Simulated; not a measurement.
Values are calculated unless marked as measured or tabulated.
Kinetic energies: the exact non-interacting value of the Kohn-Sham orbitals and orbital-free approximations, as 100 (|E| - |E exact|)/|E exact|, negative where the magnitude is too small. Species: Mc [Rn] 5f14 6d10 7s2 7p3; Pa18+ [Xe] 4f14 5d5; Mn+ [Ar] 3d5 4s1. Level of theory: non-relativistic Kohn-Sham, PBE, spin-polarised, spherical densities, point nucleus (a radial shooting solver on a logarithmic mesh with Libxc functionals). Every spin shell is full or empty, so the densities are truly spherical. Functionals are evaluated on that one density, not self-consistently.

functional            Mc    Pa18+      Mn+
exact (hartree)  43582.6  24901.2  1149.59
Thomas-Fermi       -4.10    -4.43    -6.61
von Weizsacker    -68.68   -65.91   -47.25
TF + vW           +27.22   +29.66   +46.13
TF + vW/9          -0.62    -0.64    -0.75
TF + vW/5          +2.16    +2.39    +3.94
revAPBEK           +0.16    +0.19    +0.37
Perdew 92          -0.62    -0.64    -0.74
Thakkar            -0.87    -0.79    -0.38
Pearson            -0.74    -0.79    -1.32
DePristo-Kress     -0.21    -0.18    -0.07
Ernzerhof          -0.45    -0.44    -0.30

Time and hardware: 3 timed runs behind this took 0.14 to 0.3 s of wall time each, on one thread (processor not recorded).
